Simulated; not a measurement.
Born–Oppenheimer molecular dynamics of H12O4Si5 (21 atoms, charge 0, multiplicity 1). It starts from a relaxed structure.

All numbers below come from RKS revPBE-D4/STO-3G.

```json
{
  "ensemble": "NVT, Langevin thermostat",
  "time step": "0.25 fs",
  "steps asked": "66",
  "set temperature": "400 K",
  "friction": "0.02 /fs",
  "masses": "H 2.014 u",
  "seed": "93186"
}
```

Frames 0.5 fs apart, positions in Å, forces in eV/Å.

Velocities at 10 fs (Å/ps):

```
Si 1.97 0.52 -0.03
O -2.84 -1.89 -1.64
Si -3.61 2.36 -0.33
H -14.59 7.22 14.68
H 4.67 -6.34 4.68
H -5.74 -4.16 -15.60
O 2.90 -6.94 2.69
Si 3.80 -1.24 -1.69
H 14.96 0.05 -10.69
H 7.01 0.27 3.69
H 9.88 -10.14 4.98
O -1.86 -2.38 -0.69
Si -4.34 -3.50 -1.31
H -0.88 -10.09 -11.48
H 1.47 -22.44 -4.47
H 3.84 1.90 7.79
O -5.34 2.85 0.54
Si 6.50 -1.29 -1.06
H 5.27 -2.80 -3.30
H 14.35 6.49 5.93
H -3.47 9.11 -1.96
```

```xyz
21
Properties=species:S:1:pos:R:3:forces:R:3 time_fs=10 energy_less_start_eV=0.485 T=208
Si -0.291 -0.275 -0.053 0.16 0.59 2.46
O -0.335 -0.928 1.587 -0.28 0.01 -0.81
Si -0.990 0.139 2.790 -0.03 -0.12 -0.59
H -2.409 0.530 2.718 0.06 -0.41 -0.16
H -0.783 -0.548 4.070 0.09 0.23 -0.16
H -0.299 1.400 2.637 0.37 0.41 0.50
O 1.272 0.100 -0.534 1.62 -0.95 -0.22
Si 2.461 -1.245 -0.435 -0.49 2.17 1.15
H 1.985 -2.386 -1.192 0.19 -0.35 -0.24
H 3.747 -0.628 -0.822 -0.49 -0.38 -0.49
H 2.734 -1.578 0.984 -0.41 -0.26 -0.41
O -1.151 1.194 -0.048 -1.07 0.01 -0.55
Si -2.624 1.115 -1.036 1.73 0.38 0.06
H -3.569 0.058 -0.701 -0.12 -0.05 0.08
H -3.186 2.438 -0.887 -0.39 0.16 0.25
H -2.217 1.044 -2.443 -0.22 -0.29 0.00
O -1.048 -1.389 -1.013 -0.67 -1.13 -0.93
Si -1.624 -2.787 -0.194 -0.48 -0.34 0.25
H -0.551 -3.658 0.296 0.01 0.20 0.19
H -2.635 -2.505 0.852 0.44 -0.02 -0.16
H -2.329 -3.590 -1.183 0.00 0.12 -0.24
21
Properties=species:S:1:pos:R:3:forces:R:3 time_fs=10.5 energy_less_start_eV=0.501 T=208
Si -0.290 -0.275 -0.053 0.11 0.56 2.43
O -0.337 -0.929 1.586 -0.30 0.04 -0.77
Si -0.992 0.141 2.790 -0.15 -0.24 -0.51
H -2.417 0.534 2.725 0.18 -0.44 -0.16
H -0.781 -0.552 4.072 0.08 0.29 -0.26
H -0.302 1.398 2.630 0.41 0.48 0.51
O 1.274 0.097 -0.532 1.62 -0.91 -0.23
Si 2.463 -1.246 -0.435 -0.42 2.11 1.23
H 1.993 -2.386 -1.196 0.18 -0.34 -0.23
H 3.750 -0.627 -0.820 -0.51 -0.38 -0.48
H 2.739 -1.583 0.987 -0.44 -0.24 -0.50
O -1.151 1.192 -0.048 -1.08 0.03 -0.55
Si -2.626 1.113 -1.037 1.86 0.13 0.11
H -3.569 0.053 -0.707 -0.13 -0.05 0.09
H -3.185 2.426 -0.888 -0.51 0.41 0.29
H -2.215 1.045 -2.439 -0.20 -0.29 -0.09
O -1.051 -1.388 -1.012 -0.63 -1.10 -0.92
Si -1.620 -2.788 -0.194 -0.52 -0.32 0.27
H -0.548 -3.660 0.294 0.00 0.20 0.18
H -2.629 -2.502 0.855 0.44 -0.04 -0.17
H -2.331 -3.586 -1.184 0.01 0.11 -0.23
21
Properties=species:S:1:pos:R:3:forces:R:3 time_fs=11 energy_less_start_eV=0.520 T=182
Si -0.289 -0.275 -0.053 0.05 0.53 2.39
O -0.338 -0.930 1.585 -0.31 0.06 -0.73
Si -0.994 0.142 2.789 -0.25 -0.34 -0.44
H -2.424 0.537 2.731 0.29 -0.47 -0.17
H -0.778 -0.556 4.075 0.06 0.36 -0.35
H -0.304 1.396 2.623 0.43 0.52 0.51
O 1.276 0.093 -0.531 1.60 -0.88 -0.24
Si 2.465 -1.246 -0.436 -0.37 2.02 1.30
H 2.001 -2.388 -1.201 0.19 -0.30 -0.21
H 3.753 -0.627 -0.819 -0.52 -0.38 -0.48
H 2.743 -1.589 0.989 -0.46 -0.21 -0.59
O -1.152 1.192 -0.048 -1.09 0.03 -0.56
Si -2.628 1.112 -1.038 2.00 -0.13 0.18
H -3.569 0.049 -0.713 -0.13 -0.05 0.09
H -3.183 2.414 -0.890 -0.64 0.68 0.33
H -2.215 1.048 -2.435 -0.18 -0.30 -0.20
O -1.054 -1.386 -1.012 -0.60 -1.07 -0.91
Si -1.617 -2.789 -0.195 -0.53 -0.30 0.29
H -0.543 -3.661 0.293 -0.01 0.21 0.17
H -2.623 -2.500 0.857 0.44 -0.05 -0.18
H -2.332 -3.582 -1.185 0.02 0.09 -0.22
21
Properties=species:S:1:pos:R:3:forces:R:3 time_fs=11.5 energy_less_start_eV=0.533 T=173
Si -0.288 -0.274 -0.052 0.00 0.47 2.35
O -0.340 -0.931 1.585 -0.32 0.09 -0.69
Si -0.995 0.142 2.789 -0.26 -0.38 -0.38
H -2.429 0.539 2.737 0.37 -0.49 -0.17
H -0.776 -0.560 4.077 0.05 0.42 -0.44
H -0.305 1.397 2.617 0.41 0.49 0.53
O 1.278 0.090 -0.530 1.60 -0.85 -0.24
Si 2.467 -1.246 -0.436 -0.35 1.91 1.35
H 2.009 -2.391 -1.205 0.19 -0.26 -0.19
H 3.756 -0.629 -0.817 -0.51 -0.36 -0.48
H 2.746 -1.595 0.991 -0.48 -0.18 -0.66
O -1.153 1.191 -0.049 -1.09 0.05 -0.56
Si -2.629 1.110 -1.039 2.10 -0.38 0.23
H -3.568 0.043 -0.719 -0.13 -0.04 0.09
H -3.183 2.403 -0.891 -0.74 0.92 0.37
H -2.215 1.051 -2.432 -0.15 -0.31 -0.29
O -1.056 -1.385 -1.013 -0.56 -1.04 -0.89
Si -1.615 -2.789 -0.195 -0.55 -0.27 0.31
H -0.540 -3.660 0.293 -0.01 0.20 0.15
H -2.616 -2.499 0.860 0.44 -0.07 -0.18
H -2.334 -3.579 -1.185 0.02 0.08 -0.21
21
Properties=species:S:1:pos:R:3:forces:R:3 time_fs=12 energy_less_start_eV=0.541 T=188
Si -0.287 -0.273 -0.052 -0.04 0.40 2.30
O -0.341 -0.933 1.583 -0.34 0.13 -0.64
Si -0.997 0.143 2.789 -0.23 -0.40 -0.30
H -2.434 0.541 2.742 0.43 -0.51 -0.18
H -0.773 -0.564 4.080 0.02 0.49 -0.55
H -0.304 1.399 2.613 0.37 0.43 0.54
O 1.280 0.086 -0.529 1.58 -0.80 -0.25
Si 2.469 -1.246 -0.436 -0.35 1.74 1.36
H 2.018 -2.395 -1.210 0.19 -0.18 -0.14
H 3.758 -0.633 -0.817 -0.49 -0.33 -0.47
H 2.749 -1.603 0.992 -0.49 -0.15 -0.71
O -1.154 1.190 -0.049 -1.09 0.07 -0.55
Si -2.630 1.109 -1.041 2.18 -0.59 0.27
H -3.566 0.038 -0.723 -0.13 -0.03 0.09
H -3.184 2.393 -0.892 -0.83 1.11 0.40
H -2.214 1.053 -2.430 -0.14 -0.32 -0.35
O -1.059 -1.383 -1.013 -0.53 -1.01 -0.88
Si -1.612 -2.790 -0.196 -0.55 -0.24 0.30
H -0.535 -3.659 0.292 -0.02 0.20 0.14
H -2.609 -2.498 0.863 0.43 -0.08 -0.18
H -2.337 -3.575 -1.186 0.04 0.08 -0.19
21
Properties=species:S:1:pos:R:3:forces:R:3 time_fs=12.5 energy_less_start_eV=0.542 T=189
Si -0.285 -0.271 -0.051 -0.09 0.33 2.24
O -0.341 -0.934 1.582 -0.36 0.17 -0.58
Si -0.999 0.144 2.788 -0.20 -0.38 -0.24
H -2.439 0.543 2.746 0.50 -0.53 -0.18
H -0.771 -0.568 4.083 0.00 0.55 -0.64
H -0.303 1.403 2.609 0.31 0.33 0.55
O 1.282 0.082 -0.529 1.55 -0.76 -0.25
Si 2.471 -1.246 -0.436 -0.41 1.53 1.32
H 2.028 -2.400 -1.215 0.20 -0.09 -0.08
H 3.757 -0.637 -0.819 -0.44 -0.28 -0.47
H 2.749 -1.612 0.992 -0.48 -0.12 -0.73
O -1.155 1.190 -0.050 -1.08 0.09 -0.54
Si -2.631 1.107 -1.042 2.23 -0.78 0.33
H -3.565 0.033 -0.727 -0.12 -0.01 0.09
H -3.187 2.384 -0.892 -0.91 1.28 0.42
H -2.213 1.055 -2.427 -0.12 -0.32 -0.44
O -1.061 -1.381 -1.013 -0.50 -0.98 -0.85
Si -1.610 -2.790 -0.197 -0.52 -0.21 0.27
H -0.531 -3.656 0.292 -0.02 0.18 0.12
H -2.600 -2.497 0.864 0.37 -0.08 -0.14
H -2.341 -3.571 -1.187 0.06 0.06 -0.18
21
Properties=species:S:1:pos:R:3:forces:R:3 time_fs=13 energy_less_start_eV=0.537 T=230
Si -0.284 -0.270 -0.050 -0.14 0.24 2.16
O -0.342 -0.935 1.581 -0.37 0.21 -0.53
Si -1.001 0.144 2.788 -0.15 -0.31 -0.22
H -2.444 0.547 2.751 0.57 -0.55 -0.19
H -0.768 -0.571 4.084 -0.02 0.59 -0.69
H -0.300 1.407 2.606 0.25 0.22 0.57
O 1.283 0.078 -0.529 1.53 -0.70 -0.25
Si 2.473 -1.246 -0.435 -0.49 1.31 1.28
H 2.038 -2.405 -1.220 0.21 0.01 -0.03
H 3.756 -0.641 -0.820 -0.36 -0.22 -0.47
H 2.747 -1.621 0.991 -0.47 -0.09 -0.73
O -1.156 1.188 -0.051 -1.07 0.12 -0.53
Si -2.632 1.106 -1.044 2.23 -0.93 0.40
H -3.564 0.027 -0.731 -0.09 0.02 0.08
H -3.192 2.376 -0.891 -0.95 1.39 0.44
H -2.212 1.056 -2.425 -0.10 -0.32 -0.52
O -1.064 -1.379 -1.013 -0.45 -0.92 -0.83
Si -1.607 -2.791 -0.197 -0.48 -0.19 0.21
H -0.527 -3.654 0.292 -0.01 0.16 0.10
H -2.588 -2.497 0.866 0.30 -0.07 -0.07
H -2.344 -3.565 -1.188 0.07 0.04 -0.16
21
Properties=species:S:1:pos:R:3:forces:R:3 time_fs=13.5 energy_less_start_eV=0.528 T=234
Si -0.283 -0.269 -0.049 -0.19 0.15 2.06
O -0.343 -0.935 1.579 -0.39 0.24 -0.46
Si -1.003 0.144 2.788 -0.08 -0.18 -0.25
H -2.449 0.551 2.756 0.63 -0.57 -0.19
H -0.765 -0.572 4.082 -0.03 0.60 -0.70
H -0.296 1.412 2.602 0.16 0.07 0.58
O 1.286 0.073 -0.528 1.48 -0.64 -0.25
Si 2.475 -1.245 -0.434 -0.61 1.05 1.23
H 2.047 -2.410 -1.224 0.22 0.11 0.03
H 3.754 -0.648 -0.821 -0.23 -0.14 -0.48
H 2.745 -1.630 0.990 -0.46 -0.06 -0.72
O -1.157 1.187 -0.052 -1.07 0.15 -0.52
Si -2.632 1.104 -1.045 2.20 -1.06 0.48
H -3.564 0.020 -0.735 -0.05 0.06 0.07
H -3.198 2.370 -0.890 -0.97 1.45 0.45
H -2.212 1.058 -2.422 -0.07 -0.31 -0.60
O -1.067 -1.379 -1.013 -0.38 -0.83 -0.81
Si -1.604 -2.791 -0.198 -0.46 -0.18 0.15
H -0.525 -3.651 0.292 0.02 0.12 0.09
H -2.576 -2.498 0.866 0.21 -0.06 0.01
H -2.348 -3.560 -1.188 0.08 0.02 -0.16
21
Properties=species:S:1:pos:R:3:forces:R:3 time_fs=14 energy_less_start_eV=0.518 T=232
Si -0.282 -0.268 -0.048 -0.22 0.04 1.97
O -0.345 -0.937 1.578 -0.40 0.28 -0.39
Si -1.005 0.145 2.788 0.00 -0.04 -0.30
H -2.453 0.555 2.760 0.69 -0.59 -0.20
H -0.761 -0.572 4.081 -0.04 0.59 -0.69
H -0.291 1.417 2.600 0.06 -0.08 0.60
O 1.288 0.068 -0.528 1.43 -0.57 -0.25
Si 2.477 -1.245 -0.433 -0.75 0.79 1.19
H 2.057 -2.414 -1.229 0.23 0.19 0.09
H 3.751 -0.657 -0.823 -0.08 -0.04 -0.51
H 2.744 -1.639 0.988 -0.44 -0.03 -0.71
O -1.157 1.186 -0.053 -1.07 0.20 -0.51
Si -2.633 1.103 -1.046 2.15 -1.13 0.52
H -3.563 0.013 -0.741 -0.02 0.11 0.06
H -3.204 2.366 -0.888 -0.97 1.45 0.46
H -2.212 1.060 -2.422 -0.06 -0.31 -0.64
O -1.070 -1.378 -1.013 -0.31 -0.73 -0.78
Si -1.602 -2.792 -0.199 -0.42 -0.17 0.11
H -0.522 -3.648 0.293 0.04 0.09 0.08
H -2.564 -2.499 0.866 0.12 -0.04 0.09
H -2.350 -3.554 -1.189 0.08 -0.01 -0.16
21
Properties=species:S:1:pos:R:3:forces:R:3 time_fs=14.5 energy_less_start_eV=0.507 T=235
Si -0.281 -0.266 -0.047 -0.23 -0.10 1.87
O -0.347 -0.938 1.576 -0.42 0.32 -0.33
Si -1.007 0.145 2.788 0.07 0.11 -0.38
H -2.456 0.558 2.763 0.73 -0.60 -0.20
H -0.759 -0.570 4.079 -0.05 0.57 -0.65
H -0.286 1.421 2.598 -0.03 -0.22 0.62
O 1.290 0.063 -0.527 1.37 -0.50 -0.25
Si 2.480 -1.245 -0.433 -0.89 0.54 1.15
H 2.068 -2.418 -1.233 0.22 0.27 0.14
H 3.749 -0.666 -0.825 0.07 0.06 -0.52
H 2.741 -1.646 0.987 -0.42 -0.01 -0.69
O -1.158 1.184 -0.055 -1.08 0.26 -0.50
Si -2.633 1.102 -1.047 2.07 -1.15 0.57
H -3.562 0.005 -0.746 0.03 0.18 0.05
H -3.211 2.363 -0.885 -0.94 1.39 0.45
H -2.211 1.063 -2.421 -0.05 -0.30 -0.68
O -1.073 -1.377 -1.013 -0.24 -0.63 -0.76
Si -1.599 -2.792 -0.200 -0.36 -0.17 0.06
H -0.520 -3.646 0.294 0.05 0.07 0.07
H -2.553 -2.500 0.866 0.02 -0.02 0.18
H -2.352 -3.549 -1.190 0.07 -0.04 -0.17
```

Of the whole run (16 fs, mean temperature of the second half 219 K): The mean temperature of the second half is 45 % below the set value. A run of 0.017 ps of so small a system gives no equilibrium averages. Limits of this set-up: minimal basis.

Time of the run: 10 min on 1 thread of Arm Neoverse V2, with other jobs on the host, peak memory 0.16 GiB.
